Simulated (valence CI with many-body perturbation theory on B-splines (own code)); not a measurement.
## Mt¹⁰⁴⁺: electric-dipole lines

Method: valence CI with perturbative core correlation (CI+MBPT): three valence electrons over a frozen Dirac-Fock core [He], radial functions for each j: 11 s, 11 p, 10 d, 8 f, 5 g, 2 h, with the one-electron correlation potential Σ1 (screened to all orders), the two-electron term Σ2, the three-electron term Σ3, Breit, model QED; selected single and double excitations, second order for the rest, scaled by the run's own slope (own B-spline code, finite nucleus).

The last digits are not significant, and no measured levels were compared; by estimate large intervals hold to a few tenths of a per cent, small ones and those within an open d or f shell to about a per cent.

Lines 1 to 50 of 542 in falling wavelength, among levels below 3292.4 Ry, chosen from the strongest by gf and those to the six lowest levels. Wavelengths and rates use the calculated energies. Electric multipoles are in the length gauge, E1 and E2 with the static RPA response of the core. Weak lines are less certain than strong ones. Lines between different terms over intervals too small for the method are left out, as are lines whose strength nearly cancels. The highest levels of a list are the least certain.

Levels are named by their leading jj configuration (3d3/2^4 stands for four electrons in 3d with j = 3/2), which in mixed levels can hold well under half, so a name can repeat and another be missing. Letters in brackets count levels of one name in rising energy.

| λ vac (Å) | Upper | Lower | A (s⁻¹) | log gf | Branch % |
| --- | --- | --- | --- | --- | --- |
| 333.6 | (2s 2p1/2 5g9/2) J=11/2 | (2s 2p1/2 5f7/2) J=9/2 | 1.09e+09 | -0.66 | 0.0 |
| 198.7 | (2s 2p1/2 5g7/2) J=7/2 [b] | (2s 2p1/2 5f5/2) J=5/2 [b] | 4.57e+09 | -0.66 | 0.0 |
| 198.0 | (2s^2 5g7/2) J=7/2 | (2s^2 5f5/2) J=5/2 | 5.03e+09 | -0.63 | 0.0 |
| 198.0 | (2s 2p1/2 5g7/2) J=7/2 [a] | (2s 2p1/2 5f5/2) J=5/2 [a] | 5.03e+09 | -0.63 | 0.0 |
| 197.8 | (2p1/2^2 5g7/2) J=7/2 | (2p1/2^2 5f5/2) J=5/2 | 5.05e+09 | -0.63 | 0.0 |
| 195.9 | (2s 2p1/2 5g7/2) J=9/2 | (2s 2p1/2 5f5/2) J=7/2 | 5.19e+09 | -0.52 | 0.0 |
| 187.7 | (2p1/2^2 5f7/2) J=7/2 | (2p1/2^2 5d5/2) J=5/2 | 1.04e+10 | -0.36 | 0.0 |
| 183.0 | (2s 2p1/2 5f7/2) J=5/2 | (2s 2p1/2 5d5/2) J=3/2 | 1.00e+10 | -0.52 | 0.0 |
| 182.8 | (2s 2p1/2 5f7/2) J=7/2 [b] | (2s 2p1/2 5d5/2) J=5/2 [b] | 1.04e+10 | -0.38 | 0.0 |
| 181.7 | (2s 2p1/2 5f7/2) J=7/2 [a] | (2s 2p1/2 5d5/2) J=5/2 [a] | 1.15e+10 | -0.34 | 0.0 |
| 181.2 | (2s 2p1/2 5f7/2) J=9/2 | (2s 2p1/2 5d5/2) J=7/2 | 1.16e+10 | -0.24 | 0.0 |
| 176.2 | (2s^2 5f7/2) J=7/2 | (2s^2 5d5/2) J=5/2 | 1.26e+10 | -0.33 | 0.0 |
| 96.87 | (2p1/2^2 4f7/2) J=7/2 | (2p1/2^2 4d5/2) J=5/2 | 2.13e+10 | -0.62 | 0.0 |
| 95.64 | (2s 2p1/2 4f7/2) J=7/2 [b] | (2s 2p1/2 4d5/2) J=5/2 [b] | 2.01e+10 | -0.66 | 0.0 |
| 94.11 | (2s 2p1/2 4f7/2) J=7/2 [a] | (2s 2p1/2 4d5/2) J=5/2 [a] | 2.30e+10 | -0.61 | 0.0 |
| 92.74 | (2s 2p1/2 4f7/2) J=9/2 | (2s 2p1/2 4d5/2) J=7/2 | 2.42e+10 | -0.51 | 0.0 |
| 91.62 | (2s^2 4f7/2) J=7/2 | (2s^2 4d5/2) J=5/2 | 2.48e+10 | -0.60 | 0.0 |
| 88.11 | (2s 2p1/2 5f5/2) J=3/2 | (2s 2p1/2 5d3/2) J=1/2 | 6.95e+10 | -0.49 | 0.0 |
| 87.39 | (2s 2p1/2 5f5/2) J=5/2 [b] | (2s 2p1/2 5d3/2) J=3/2 [b] | 7.94e+10 | -0.26 | 0.0 |
| 87.19 | (2p1/2^2 5f5/2) J=5/2 | (2p1/2^2 5d3/2) J=3/2 | 9.65e+10 | -0.18 | 0.0 |
| 86.42 | (2s 2p1/2 5f5/2) J=5/2 [a] | (2s 2p1/2 5d3/2) J=3/2 [a] | 9.80e+10 | -0.18 | 0.0 |
| 86.16 | (2s^2 5f5/2) J=5/2 | (2s^2 5d3/2) J=3/2 | 9.95e+10 | -0.18 | 0.0 |
| 86.07 | (2s 2p1/2 5f5/2) J=7/2 | (2s 2p1/2 5d3/2) J=5/2 | 1.00e+11 | -0.05 | 0.0 |
| 82.97 | (2p1/2^2 5d5/2) J=5/2 | (2p1/2^2 5p3/2) J=3/2 | 1.44e+11 | -0.05 | 0.0 |
| 82.66 | (2s 2p1/2 5d5/2) J=7/2 | (2s 2p1/2 5p3/2) J=5/2 | 1.46e+11 | 0.08 | 0.0 |
| 82.56 | (2s 2p1/2 5d5/2) J=3/2 | (2s 2p1/2 5p3/2) J=1/2 | 1.09e+11 | -0.35 | 0.0 |
| 82.35 | (2s 2p1/2 5d5/2) J=5/2 [a] | (2s 2p1/2 5p3/2) J=3/2 [a] | 1.47e+11 | -0.05 | 0.0 |
| 82.23 | (2s 2p1/2 5d5/2) J=5/2 [b] | (2s 2p1/2 5p3/2) J=3/2 [b] | 1.25e+11 | -0.12 | 0.0 |
| 81.85 | (2s^2 5d5/2) J=5/2 | (2s^2 5p3/2) J=3/2 | 1.49e+11 | -0.05 | 0.0 |
| 45.42 | (2s 2p1/2 4f5/2) J=5/2 [b] | (2s 2p1/2 4d3/2) J=3/2 [b] | 1.56e+11 | -0.54 | 0.0 |
| 45.32 | (2p1/2^2 4f5/2) J=5/2 | (2p1/2^2 4d3/2) J=3/2 | 1.92e+11 | -0.45 | 0.0 |
| 44.83 | (2s 2p1/2 4f5/2) J=5/2 [a] | (2s 2p1/2 4d3/2) J=3/2 [a] | 1.94e+11 | -0.46 | 0.0 |
| 44.64 | (2s^2 4f5/2) J=5/2 | (2s^2 4d3/2) J=3/2 | 1.98e+11 | -0.45 | 0.0 |
| 44.58 | (2s 2p1/2 4f5/2) J=7/2 | (2s 2p1/2 4d3/2) J=5/2 | 2.02e+11 | -0.32 | 0.0 |
| 42.60 | (2s 2p1/2 4d5/2) J=7/2 | (2s 2p1/2 4p3/2) J=5/2 | 3.90e+11 | -0.07 | 0.0 |
| 42.60 | (2p1/2^2 4d5/2) J=5/2 | (2p1/2^2 4p3/2) J=3/2 | 3.91e+11 | -0.20 | 0.0 |
| 42.18 | (2s 2p1/2 4d5/2) J=5/2 [a] | (2s 2p1/2 4p3/2) J=3/2 [a] | 3.96e+11 | -0.20 | 0.0 |
| 42.02 | (2s 2p1/2 4d5/2) J=5/2 [b] | (2s 2p1/2 4p3/2) J=3/2 [b] | 3.40e+11 | -0.27 | 0.0 |
| 41.82 | (2s^2 4d5/2) J=5/2 | (2s^2 4p3/2) J=3/2 | 3.90e+11 | -0.21 | 0.0 |
| 41.81 | (2s 2p1/2 4d5/2) J=3/2 | (2s 2p1/2 4p3/2) J=1/2 | 3.03e+11 | -0.50 | 0.0 |
| 20.32 | (2s 2p1/2 5d3/2) J=3/2 [b] | (2s 2p1/2 5p1/2) J=1/2 [b] | 4.10e+12 | 0.01 | 0.2 |
| 20.26 | (2s 2p1/2 5d3/2) J=1/2 | (2s 2p1/2 5p1/2) J=1/2 [b] | 6.53e+12 | -0.10 | 0.2 |
| 20.08 | (2p1/2^2 5d3/2) J=3/2 | (2p1/2^2 5p1/2) J=1/2 | 7.49e+12 | 0.26 | 1.0 |
| 20.08 | (2s^2 5d3/2) J=3/2 | (2s^2 5p1/2) J=1/2 | 7.59e+12 | 0.26 | 0.3 |
| 20.07 | (2s 2p1/2 5d3/2) J=3/2 [a] | (2s 2p1/2 5p1/2) J=1/2 [a] | 7.54e+12 | 0.26 | 0.6 |
| 20.03 | (2s 2p1/2 5d3/2) J=5/2 | (2s 2p1/2 5p1/2) J=3/2 | 7.63e+12 | 0.44 | 1.1 |
| 19.93 | (2s 2p1/2 5d3/2) J=3/2 [b] | (2s 2p1/2 5p1/2) J=3/2 | 3.46e+12 | -0.08 | 0.2 |
| 19.91 | (2s 2p1/2 5p3/2) J=3/2 [b] | (2s 2p1/2 5s) J=1/2 [b] | 4.55e+12 | 0.03 | 0.8 |
| 19.87 | (2s 2p1/2 5p3/2) J=1/2 | (2s 2p1/2 5s) J=1/2 [b] | 7.30e+12 | -0.06 | 1.0 |
| 19.74 | (2p1/2^2 5p3/2) J=3/2 | (2p1/2^2 5s) J=1/2 | 8.20e+12 | 0.28 | 1.4 |

Timing: the calculation behind this needed 42 s (wall time) on one thread of AMD EPYC 9R45 (Zen 5). The host was shared with other jobs, which can slow a run.
